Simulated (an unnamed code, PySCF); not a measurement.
Breaking the Ga1–H2 bond in GaH5O (SMILES O.[GaH3]) (multiplicity 1 held, fragments rigid). Energies count from the point at 1.574 Å.
Geometry at that point (charge 0, multiplicity 1):
```xyz
7

Ga    -0.45035     0.23177    -0.07146
H     -0.65438     0.70893     1.41487
H      0.14123     1.26274    -1.11585
H     -1.22397    -1.02508    -0.61948
O      1.46732    -0.83528     0.30113
H      2.14120    -0.23298     0.63996
H      1.81826    -1.21609    -0.51342
```

R- and RO- levels are restricted; in cc, def2 and unpolarised 6-31G sets they are followed outwards from rest. Unrestricted levels (U-) break spin symmetry where that is lower. Active spaces are followed from a long bond inwards. Curves can end on different states.

Cores are frozen in the correlated methods. Filled d and f shells under p-block atoms count as core. Rows in LANL2DZ carry no dispersion term and start afresh at each structure. LANL2DZ brings its own core potentials from Na on.

Codes used: the unnamed code with Gaussian orbitals; PySCF for LANL2DZ rows. Each number belongs to the level named beside it.

Energies in kJ/mol.

```json
[
 {"R (Å)": "1.259", "R-HF/cc-pVTZ": "116", "R-B3LYP/LANL2DZ": "107", "U-B3LYP/cc-pVTZ": "104", "R-MP2/cc-pVTZ": "116", "FIC-MRCISD+Q on CASSCF(2,2)/cc-pVTZ": "117"},
 {"R (Å)": "1.417", "R-HF/cc-pVTZ": "24", "R-B3LYP/LANL2DZ": "23", "U-B3LYP/cc-pVTZ": "20", "R-MP2/cc-pVTZ": "24", "FIC-MRCISD+Q on CASSCF(2,2)/cc-pVTZ": "25"},
 {"R (Å)": "1.574", "R-HF/cc-pVTZ": "0", "R-B3LYP/LANL2DZ": "0", "U-B3LYP/cc-pVTZ": "0", "R-MP2/cc-pVTZ": "0", "FIC-MRCISD+Q on CASSCF(2,2)/cc-pVTZ": "0"},
 {"R (Å)": "1.732", "R-HF/cc-pVTZ": "13", "R-B3LYP/LANL2DZ": "11", "U-B3LYP/cc-pVTZ": "13", "R-MP2/cc-pVTZ": "12", "FIC-MRCISD+Q on CASSCF(2,2)/cc-pVTZ": "11"},
 {"R (Å)": "1.889", "R-HF/cc-pVTZ": "44", "R-B3LYP/LANL2DZ": "39", "U-B3LYP/cc-pVTZ": "44", "R-MP2/cc-pVTZ": "43", "FIC-MRCISD+Q on CASSCF(2,2)/cc-pVTZ": "39"},
 {"R (Å)": "2.125", "R-HF/cc-pVTZ": "106", "R-B3LYP/LANL2DZ": "95", "U-B3LYP/cc-pVTZ": "101", "R-MP2/cc-pVTZ": "103", "FIC-MRCISD+Q on CASSCF(2,2)/cc-pVTZ": "95"},
 {"R (Å)": "2.361", "R-HF/cc-pVTZ": "173", "R-B3LYP/LANL2DZ": "156", "U-B3LYP/cc-pVTZ": "160", "R-MP2/cc-pVTZ": "167", "FIC-MRCISD+Q on CASSCF(2,2)/cc-pVTZ": "153"},
 {"R (Å)": "2.755", "R-HF/cc-pVTZ": "276", "R-B3LYP/LANL2DZ": "249", "U-B3LYP/cc-pVTZ": "248", "R-MP2/cc-pVTZ": "266", "FIC-MRCISD+Q on CASSCF(2,2)/cc-pVTZ": "237"},
 {"R (Å)": "3.149", "R-HF/cc-pVTZ": "364", "R-B3LYP/LANL2DZ": "325", "U-B3LYP/cc-pVTZ": "304", "R-MP2/cc-pVTZ": "345", "FIC-MRCISD+Q on CASSCF(2,2)/cc-pVTZ": "296"},
 {"R (Å)": "3.621", "R-HF/cc-pVTZ": "448", "R-B3LYP/LANL2DZ": "394", "U-B3LYP/cc-pVTZ": "336", "R-MP2/cc-pVTZ": "417", "FIC-MRCISD+Q on CASSCF(2,2)/cc-pVTZ": "335"},
 {"R (Å)": "4.251", "R-HF/cc-pVTZ": "531", "R-B3LYP/LANL2DZ": "455", "U-B3LYP/cc-pVTZ": "353", "R-MP2/cc-pVTZ": "476", "FIC-MRCISD+Q on CASSCF(2,2)/cc-pVTZ": "354"},
 {"R (Å)": "5.038", "R-HF/cc-pVTZ": "604", "R-B3LYP/LANL2DZ": "498", "U-B3LYP/cc-pVTZ": "358", "R-MP2/cc-pVTZ": "503", "FIC-MRCISD+Q on CASSCF(2,2)/cc-pVTZ": "359"}
]
```

Doubts at one or more of the structures used: a restricted determinant that unrestricted orbitals would lower (R-HF/cc-pVTZ, R-MP2/cc-pVTZ); a spin-contaminated determinant (U-B3LYP/cc-pVTZ).
